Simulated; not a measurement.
The numbers below are computed, except where a source is named.
Species: the chromium ion Cr+. Configuration: [Ne] 3p6 3d5 4d2 (not the ground configuration).

Level of theory: Dirac Kohn-Sham, PBE, spin-unpolarised, spherical densities, finite nucleus; open shells fill j = l - 1/2 first; Fermi nuclear charge, rms radius 3.6452 fm (a radial shooting solver on a logarithmic mesh with Libxc functionals).

Energy parts (hartree):
| part | energy |
|---|---|
| total | -1043.87650 |
| kinetic | 1056.04096 |
| electron-nucleus | -2471.90478 |
| Hartree | 419.40698 |
| exchange-correlation | -47.41966 |

Orbitals (lengths in bohr, moments of r in powers of bohr; r(max) is where P^2 peaks):
orbital  occ.  eigenvalue (hartree)     <r^2>       <r^4>   <1/r>   r(max)  small-component weight
1s1/2       2             -217.4176  0.005429  0.00007583   23.89  0.04160                7.43e-03
2s1/2       2             -25.67698    0.1013     0.01798   5.073   0.2433                1.33e-03
2p1/2       2             -21.99323   0.08174     0.01370   5.014   0.1959                1.31e-03
2p3/2       4             -21.67412   0.08342     0.01422   4.938   0.1982                1.30e-03
3s1/2       0              -3.74766    0.8992       1.291   1.599   0.7710                2.91e-04
3p1/2       2              -2.70814     1.006       1.726   1.483   0.7835                2.58e-04
3p3/2       4              -2.66817     1.023       1.784   1.466   0.7901                2.55e-04
3d3/2       4              -1.03361     1.483       4.868   1.182   0.7836                1.74e-04
3d5/2       1              -1.02940     1.490       4.919   1.179   0.7856                1.73e-04
4p1/2       0              -0.44292     10.60       176.5  0.4310    2.596                3.53e-05
4p3/2       0              -0.43902     10.74       181.3  0.4274    2.620                3.49e-05
4d3/2       2              -0.19763     24.45       936.6  0.2774    4.070                1.68e-05
4d5/2       0              -0.19737     24.50       940.5  0.2771    4.076                1.68e-05

The highest occupied level is 4d3/2 at -5.378 eV. The configuration is held as typed, so some empty levels lie below it. The density falls to 0.001 e/bohr^3 at r = 5.43 bohr. Summed over all electrons, <r^2> = 63.13 bohr^2, which gives a Langevin (diamagnetic) susceptibility term of -50 x 10^-6 cm^3/mol.

The calculation behind this needed 0.13 s of wall time on one thread (processor not recorded).
